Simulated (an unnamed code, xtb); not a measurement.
One start, two levels: Cl4HSi2 (intended: SMILES Cl[SiH][Si](Cl)(Cl)Cl), bond Si3-Cl6 stretched by 1.4 A.

```xyz
7

Cl     1.1906     1.7010    -2.1788
Si    -0.2539     0.5347    -1.3902
Si     0.3299    -0.4836     0.5883
Cl     1.3970     0.5414     1.9905
Cl     1.4014    -2.1724     0.2149
Cl    -2.5894    -1.4633     2.1107
H     -1.4754     1.3421    -1.3353
```
Charge 0, spin multiplicity 2.

With GFN2-xTB (xtb) the first stationary point (minimum) lies 205.9 kJ/mol below the start; the intended bonds are there; point group C1.

Task: What does PBE0/def2-TZVP, unrestricted as run in the unnamed code give from the same start?

Result: The same connectivity: the first stationary point (minimum) lies 338.4 kJ/mol below the start; the intended bonds are there; point group C1.
Distances (Å): Cl1–Si2 2.051, Si2–Si3 2.332, Si2–H7 1.489, Si3–Cl4 2.042, Si3–Cl5 2.038, Si3–Cl6 2.043; angles (°): Cl1–Si2–Si3 110.5, Cl1–Si2–H7 108.7, Si3–Si2–H7 112.0, Si2–Si3–Cl4 113.6, Si2–Si3–Cl5 109.9, Si2–Si3–Cl6 107.2, Cl4–Si3–Cl5 108.2, Cl4–Si3–Cl6 108.6, Cl5–Si3–Cl6 109.2. GFN2-xTB: This xTB method has no spin polarisation; the multiplicity only sets the occupations.
PBE0: <S²> = 0.75. Bonds are judged by distance (1.2 times the sum of covalent radii, 1.32 for bridging hydrogen, 1.5 where pieces are held stiffly; atoms across a flat four-ring of two O, N, S or halogen bridges, and doubly bridged s-block atoms, are not joined).
